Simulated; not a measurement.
The gradient vanishes at this geometry of LiO4 (point group Cs).

```xyz
5

O      1.2801     0.0000    -0.1760
O     -0.6287     1.1194    -0.1661
O     -0.6287    -1.1194    -0.1661
Li    -0.0139     0.0000     1.2840
O     -0.0087     0.0000    -0.7757
```
Charge 0, spin multiplicity 2.

A frequency calculation with B3LYP (VWN5)-D3(BJ)/def2-TZVP, unrestricted follows. What does it show?

First-order saddle, 237i cm⁻¹. Modes (cm⁻¹): 237i, 122, 377, 380, 537, 666, 699, 701, 923. The lowest imaginary mode moves mainly O1, Li4, O5, O2, O3. Stepping along it and relaxing lowers the energy by 2.28 kcal/mol: the network is kept, and the end is three-dimensional, 7 bonds (1 Li with 4 neighbours, 3 O with 2 neighbours, 1 O with 4 neighbours) (that point against this one: O–O 1.36/1.47 against 1.42 Å; Li–O 1.89/1.98/2.07 against 1.93/1.95/2.06 Å; sorted bond angles differing by up to 15°; O–Li–O–O torsions 30/32/49° against 36/38°, perhaps another electronic state), and the point group is then Cs (minimum). The finite-difference Hessian keeps the D3 coordination weights fixed. Another start of this set ends 73.4 kcal/mol lower than the final point (planar, 6 bonds (1 Li with 4 neighbours, 4 O with 2 neighbours); C2v), in a broken-symmetry solution with <S²> = 1.77, far above that of a pure doublet. At the final point (the Cs minimum) <S²> = 0.76. The multiplicity was held at 2; other spin states were not compared, and one may lie lower.
